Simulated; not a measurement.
Results at the PBE0-D4/def2-TZVP geometry: size of the dipole moment (B3LYP/def2-TZVPP) 4.48 D; HOMO energy (ωB97M-V/def2-TZVPP) -8.29 eV; size of the dipole moment (PBE/def2-TZVPP) 4.53 D.

Each molecule was computed in one conformer, which needn't be the lowest.

Q: Which molecule gave them?
A. `CN1CN=C1O`
B. `CNC1(O)C=N1`
C. `FC1O[SiH2]1`
D. `N/C=C(\N)C=O`

A: D. The others give `CN1CN=C1O`: 1.85, -9.02, 1.82; `CNC1(O)C=N1`: 1.95, -9.35, 1.84; `FC1O[SiH2]1`: 2.61, -9.90, 2.26.

B3LYP here is the variant with VWN-RPA as its local correlation; programs differ in this.

Wall-clock times of runs on species here: PBE0-D4/def2-TZVP vibrational analysis (2 runs), 78 s to 2.9 min each. They ran on 2 to 4 threads of Arm Neoverse V1 (where recorded). Some shared hosts; development build.
